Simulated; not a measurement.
Problem. These are the eigenvalues of the occupied orbitals of an atom or ion with whole-number occupations (Ry). Method: scalar-relativistic Kohn-Sham, PBE, spin-polarised, spherical densities, finite nucleus; Fermi nuclear charge, rms radius of each element as measured or else 0.836 A^(1/3) + 0.57 fm; computed with a radial shooting solver on a logarithmic mesh with Libxc functionals.

| orbital | eigenvalue |
|---|---|
| 1s down | -9459.983 |
| 1s up | -9459.983 |
| 2s up | -1799.024 |
| 2s down | -1799.023 |
| 2p up | -1472.412 |
| 2p down | -1472.410 |
| 3s up | -461.1088 |
| 3s down | -461.0479 |
| 3p up | -371.3218 |
| 3p down | -371.2576 |
| 3d up | -298.2404 |
| 3d down | -298.1902 |
| 4s up | -121.0103 |
| 4s down | -120.9715 |
| 4p up | -91.71375 |
| 4p down | -91.68177 |
| 4d up | -63.92279 |
| 4d down | -63.88718 |
| 4f up | -35.12556 |
| 4f down | -35.06772 |
| 5s up | -28.06783 |
| 5s down | -27.87552 |
| 5p up | -18.84230 |
| 5p down | -18.59100 |
| 5d up | -9.57492 |
| 5d down | -9.27152 |
| 6s up | -4.79268 |
| 6s down | -4.50517 |
| 6p up | -2.55606 |
| 6p down | -2.34787 |
| 5f up | -1.18417 |
| 7s up | -0.78688 |
| 7s down | -0.74994 |

Which element is it, and in what charge state? The configuration may be excited. Open shells, if any, are filled with parallel spins first.

Solution. Z = 96, curium, charge +1: Cm+ in [Rn] 5f7 7s2. The list shows which subshells hold electrons but not how many an open one holds; the 1s level, -4730 hartree, gives Z - s = 97.3 by -(Z - s)^2/2, which with screening and relativity narrows Z to a few neighbours, and the depths of the outer levels then fix element, charge and occupations together.

Run time: the run behind this took 0.24 s (wall time) on one thread (processor not recorded).
